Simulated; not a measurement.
At III, configuration [Xe] 4f14 5d10 6s1.5 6p3.5 (fractional occupations, a model configuration). All-electron calculation, scalar-relativistic Kohn-Sham, XLYP, spin-polarised, spherical densities, point nucleus; open shells are filled with parallel spins first (spin-orbit coupling, left out, can overturn this in heavy ions). Program: a radial shooting solver on a logarithmic mesh with Libxc functionals.

Normalised radial functions P(r) = r R(r), r in bohr:

```
   r/bohr * 5p down (the largest magnitude, 1.04, reaches the edge; | marks zero)
  0.00131                             *
   0.0021                             *
 0.003394                             |*
 0.005485                             |*
 0.008864                             |  *
  0.01432                             |    *
  0.02315                             |       *
  0.03711                             |        *
  0.05998                             | *
  0.09693                   *         |
   0.1566                     *       |
   0.2531                             |             *
   0.4058                             |        *
   0.6559  *                          |
     1.06  *                          |
    1.713                       *     |
    2.768                             *
    4.438                             *
    7.172                             *
    11.59                             *
```

5p down: eigenvalue -136.33 eV, 3 radial nodes at r = 0.0662, 0.190, 0.459 bohr, <r> = 0.894 bohr, 90 % of the charge inside 1.28 bohr.

Run time: the run behind this took 0.66 s on one thread (processor not recorded).
